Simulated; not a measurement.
Computed with an electronic-structure code on PBE0-D4/def2-TZVP structures; ΔE is electronic, products minus reactants. CCSD(T)/CBS adds triple-zeta CCSD(T) − MP2 to the extrapolated MP2 energy (def2 sets, frozen cores). This one scheme is used for every species. DFT in def2-TZVPP. B3LYP here is the variant with VWN-RPA as its local correlation; programs differ in this. One conformer a species, not always the lowest. Close contacts that the SMILES don't draw, and that count in the energies: Cl···Al 2.70 Å in `[NH2][AlH][CH2]Cl`.

`[NH2][AlH][CH2][SiH2]Cl` → `[NH2][AlH][CH2]Cl` + `[SiH2]`  (silylene formation by 1,1-elimination)

```
             level  ΔE (eV)  difference from CCSD(T)/CBS
            PBE-D4     4.35                        -0.05
         r2SCAN-D4     4.60                         0.20
           PBE0-D4     4.50                         0.10
          B3LYP-D4     4.31                        -0.09
           ωB97X-V     4.47                         0.07
           ωB97M-V     4.35                        -0.05
            B2PLYP     4.31                        -0.09
               PBE     4.24                        -0.16
            r2SCAN     4.57                         0.17
              PBE0     4.40                         0.00
             B3LYP     4.13                        -0.27
     HF/def2-TZVPP     4.18                        -0.22
    MP2/def2-TZVPP     4.60                         0.20
SCS-MP2/def2-TZVPP     4.41                         0.01
   CCSD/def2-TZVPP     4.27                        -0.13
CCSD(T)/def2-TZVPP     4.30                        -0.10
     HF/def2-QZVPP     4.19                        -0.21
    MP2/def2-QZVPP     4.66                         0.26
SCS-MP2/def2-QZVPP     4.47                         0.07
      HF/CBS(def2)     4.20                        -0.20
     MP2/CBS(def2)     4.70                         0.30
    CCSD/CBS(def2)     4.37                        -0.03
       CCSD(T)/CBS     4.40                            0
```

Largest T1 diagnostic among the species: 0.014.

In def2-TZVPP, CCSD(T) changes the Hartree–Fock value by +0.12 eV (the triples alone add +0.03 eV) and MP2 changes it by +0.41 eV. From PBE to PBE0 (25 % exact exchange), in def2-TZVPP and without D4, ΔE moves by +0.17 eV. The D4 term adds +0.18 eV with B3LYP and +0.10 eV with PBE0; it sums over pairs of atoms, weighted by their polarisabilities, and B3LYP, whose exchange is more repulsive, gets the larger term.

CCSD(T)/CBS has its own doubt, a few kJ/mol and more with outer-core shells, so smaller differences from it don't rank the levels.

Wall times of runs on species here (3 to 12 atoms): CCSD(T)/def2-QZVPP single point, 2.1 s on 2 threads; PBE0-D4/def2-TZVPP single point (3 runs), 0.25 to 3.8 s each on 2 to 4 threads; B3LYP-D4/def2-TZVPP single point (3 runs), 0.3 to 6 s each on 2 to 4 threads; wB97M-V/def2-TZVPP single point (3 runs), 0.85 to 15 s each on 2 to 4 threads; PBE0-D4/def2-TZVP relaxation (3 runs), 1.3 to 61 s each on 2 to 4 threads; CCSD(T)/def2-TZVPP single point (3 runs), 0.35 s to 2 min each on 2 to 4 threads. They ran on Arm Neoverse V1 or Intel Xeon Platinum 8488C (where recorded). Some hosts were shared, and the program was a development build.
